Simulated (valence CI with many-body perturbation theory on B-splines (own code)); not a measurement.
Results of a calculation; reference values are marked as such.
## Basis-set convergence for Rf⁹⁷⁺

Level of theory: configuration interaction combined with many-body perturbation theory (CI+MBPT): five valence electrons over a frozen Dirac-Fock core [He], a basis of 9 s, 9 p, 8 d, 6 f, 3 g, 1 h functions for each j, with the one-electron correlation potential Σ1, the two-electron term Σ2, the three-electron term Σ3, Breit, model QED; selected CI, second order for the rest, scaled by the run's own slope (own B-spline code, finite nucleus).

The last digits are not significant, and no measured levels were compared; by estimate large intervals hold to a few tenths of a per cent, small ones and those within an open d or f shell to about a per cent. Among the levels kept, up to 1800 cm⁻¹ of a level comes from second order outside the variational space, and about a tenth of that is noise between levels of different J, which matters for small intervals.

The reference run has the lowest level (2s^2 2p1/2^2 2p3/2) J=3/2 and an ionisation energy of 34613.5 eV. Its largest variational space holds 19998 state functions.

Levels are named by their leading jj configuration (3d3/2^4 stands for four electrons in 3d with j = 3/2), which in mixed levels can hold well under half, so a name can repeat and another be missing. Letters in brackets count levels of one name in rising energy.

Changed runs:
A. basis 6 s, 6 p, 5 d, 3 f, 1 g
B. basis 5 s, 5 p, 4 d, 2 f

Excitation energies of the reference run in × 10³ cm⁻¹, and shifts in cm⁻¹:

| Level | Reference | A | B |
| --- | --- | --- | --- |
| (2s^2 2p1/2 2p3/2^2) J=3/2 | 59682 | +1034 | +763 |
| (2s^2 2p1/2 2p3/2^2) J=5/2 | 59812 | +1372 | +1441 |
| (2s^2 2p1/2 2p3/2^2) J=1/2 | 60611 | +975 | +954 |
| (2s 2p1/2^2 2p3/2^2) J=5/2 | 64548 | +636 | -356 |
| (2s 2p1/2^2 2p3/2^2) J=1/2 | 65988 | +307 | -661 |
| (2s 2p1/2^2 2p3/2^2) J=3/2 | 66007 | +650 | -40 |
| (2s^2 2p3/2^3) J=3/2 | 120626 | +1676 | +1402 |
| (2s 2p1/2 2p3/2^3) J=3/2 [a] | 124742 | +1046 | -139 |
| (2s 2p1/2 2p3/2^3) J=5/2 | 125066 | +1779 | +932 |
| (2s 2p1/2 2p3/2^3) J=3/2 [b] | 126117 | +1595 | +926 |
| (2s 2p1/2 2p3/2^3) J=1/2 | 126123 | +1515 | +653 |
| (2p1/2^2 2p3/2^3) J=3/2 | 131500 | +414 | -1048 |
| Ionisation energy (eV) | 34613.5 | +0.039 | -0.038 |

Time and hardware: 3 timed runs behind this took 10 to 23 s of wall time each, on one thread of Arm Neoverse V1. The hosts were shared with other jobs.
